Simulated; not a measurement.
The program was given this input:
Input:
```yaml
crystal:
  periodic: [false, false, false]
  atoms:
    - {symbol: F, position_ang: [2.09294297, -0.92552099, 0.11318964]}
    - {symbol: S, position_ang: [0.19449596, 0.33154171, 0.05171025]}
    - {symbol: F, position_ang: [-1.41601136, 1.18079348, -0.02186657]}
    - {symbol: F, position_ang: [-0.64301281, -1.09609250, -0.17095651]}
basis:
  gaussian:
    orbitals: pcseg-1.json
hamiltonian:
  xc: pbe0
total_charge: -1
```
The basis file holds pcseg-1 in the JSON format of the Basis Set Exchange.

Q: Give the number of basis functions at the level the program with PBE0/pcseg-1.

A: 60

Q: Estimate the total energy that PBE0/pcseg-1 returns for this input.

A: -697.1992 Eh

A gas-phase anion may not be bound at this level; its values then depend on the basis.
